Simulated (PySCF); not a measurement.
The multiplicity was assumed; other spin states weren't computed. The geometry has D5h symmetry (within 0.05 Å) and had no frequency check at the DFT level, so a distortion to lower symmetry isn't ruled out.

Cartesian coordinates (Å):
```xyz
21

Fe    -0.0001     0.0001     0.0000
C      1.2319    -0.0034     1.5927
C      0.3859     1.1658     1.5958
C     -0.9876     0.7226     1.5993
C     -0.9904    -0.7206     1.5983
C      0.3813    -1.1693     1.5943
F      2.5614    -0.0060     1.6610
F      0.7994     2.4293     1.6677
F     -2.0613     1.5060     1.6748
F     -2.0671    -1.5000     1.6728
F      0.7899    -2.4344     1.6645
C      1.2234     0.0023    -1.5992
C      0.3738     1.1690    -1.5964
C     -0.9982     0.7215    -1.5931
C     -0.9967    -0.7217    -1.5939
C      0.3764    -1.1662    -1.5978
F      2.5526     0.0038    -1.6746
F      0.7831     2.4337    -1.6689
F     -2.0747     1.5018    -1.6619
F     -2.0715    -1.5042    -1.6636
F      0.7884    -2.4300    -1.6716
```
Charge 0, spin multiplicity 1.

Question: What dipole moment, HOMO and HOMO–LUMO gap does TPSSh-D3(BJ)/def2-SVP // PBE-D3(BJ)/def2-SVP run with PySCF 2.14.0 give?

Answer: 
```json
{
  "dipole_moment": "0.00 D",
  "HOMO": "-6.49 eV",
  "HOMO–LUMO gap": "4.52 eV"
}
```
